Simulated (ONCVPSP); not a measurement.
## U (Z = 92), ONCV: configuration errors across variants

U (Z = 92), optimised norm-conserving Vanderbilt (ONCV), made with ONCVPSP 4.0.1 (PBEsol, scalar-relativistic). Core [Xe] 4f14 5d10, reference 5f3 6s2 6p6 6d1 7s1 (charge +1). Waves: 6s+7s: rc 2.30 bohr, ncon 4, nbas 7, qcut 4.8 1/bohr, 2 projectors; 6p: rc 2.45 bohr, ncon 4, nbas 9, qcut 4.5 1/bohr, 3 projectors, debl 3.4 Ha; 6d: rc 4.00 bohr, ncon 4, nbas 8, qcut 3.8 1/bohr, 1 projector; 5f: rc 1.50 bohr, ncon 4, nbas 9, qcut 12.7 1/bohr, 2 projectors, debl 2.6 Ha. Local part: polynomial inside 1.20 bohr (lpopt 2, dvloc0 0 Ha). Core correction: Teter function, fcfact 4.5, rcfact 1.65.

All-electron excitation energies from the reference (eV): (1) 5f3 6s2 6p6 6d1 7s2 -6.746; (2) 5f3 6s2 6p6 6d1 7s0 12.033; (3) 5f3 6s2 6p6 6d0 7s0 30.147; (4) 5f3 6s2 6p6 6d0 7s2 -1.314.

Errors AE − PS in meV (a dash: test not solved or not reliable):

| change | (1) | (2) | (3) | (4) | bound ghosts | GHOST(+) flags above zero |
| --- | --- | --- | --- | --- | --- | --- |
| base | +2.4 | -11 | -39 | -12 | none | s, p |
| s: nbas 9 | +2.4 | -12 | -39 | -12 | none | s, p |
| f: rc 1.44 | +2.4 | -11 | -39 | -12 | none | s, p |

(1) Give the same row for: d: rc 2.88.

## Answers

(1) +2.6, -10, -51, -16; bound ghosts: none; GHOST(+) flags above zero: s, p.

Cost: 4 timed runs behind this took 6.1 to 6.2 s of wall time each, on one thread (processor not recorded).
